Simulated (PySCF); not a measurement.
## Correlation energy of Sb (antimony, neutral)

[Kr] 4d10 5s1 5p3 5d1, high-spin 6D determinant (an excited configuration). Calculation: PySCF 2.14, in aug-cc-pwCVTZ-PP with ECP28MDF (8s7p6d4f1g, 96 functions); scalar relativity through the core potential. Frozen: 4s2 4p6 4d10; 5 electrons correlated.

| level | correlation energy (mhartree) |
| --- | --- |
| CCSD | -29.28 |
| (T) | -0.49 |
| CCSD(T) | -29.77 |

Diagnostics: T1 = 0.0035, D1 = 0.0052, largest double amplitude 0.026.

The outer electron is Rydberg-like, and this basis confines it to a smaller radius and binds it less than a complete one would.

Cost of the coupled-cluster step: of the order of 13 core-seconds, for 5 correlated electrons.
